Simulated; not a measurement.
Results of a calculation; reference values are marked as such.
Ionisation ladder of mendelevium, from Md XCIII to Md XCVIII (ions without a valid solution omitted). Each ion is in the ground configuration listed by NIST, and IE = E(next ion) - E(this ion). Level of theory: scalar-relativistic Kohn-Sham, SCAN, spin-polarised, spherical densities, finite nucleus; open shells are filled with parallel spins first (spin-orbit coupling, left out, can overturn this in heavy ions); meta-GGA in the generalised Kohn-Sham scheme; Fermi nuclear charge, rms radius 5.89 fm (estimated from 0.836 A^(1/3) + 0.57 fm) (a radial shooting solver on a logarithmic mesh with Libxc functionals).

species    configuration  E (hartree)  IE, Delta-SCF (eV)  -e(HOMO) (eV)     HOMO  <r> HOMO (bohr)  IE, NIST (eV)    kind  error (eV)
Md XCIII    [He] 2s2 2p5  -21367.8040               33052          32837  2p down           0.0465          31500  theory     +1551.7
Md XCIV     [He] 2s2 2p4  -20153.1779               33509          33301  2p down           0.0463          32000  theory     +1508.8
Md XCV      [He] 2s2 2p3  -18921.7515               34179          33953    2p up           0.0460          32500  theory     +1679.1
Md XCVIII       [He] 2s2  -15100.8244               41138          40974       2s           0.0480          41000  theory      +138.4

Reference values: NIST Atomic Spectra Database (exp. = measured, semi-emp. = semi-empirical, theory = theoretical value adopted there). The ionisation energy per charge of the ion left behind rises most, in proportion, at Md XCVIII ([He] 2s2), from 359.78 to 419.78 eV. Open shells are spherical and high-spin; term and fine-structure splittings are not resolved. Spin-orbit splitting is averaged out at the scalar-relativistic level.

Time and hardware: 6 timed runs behind this needed 0.08 to 0.1 s of wall time each (median 0.09 s), on one thread (processor not recorded).
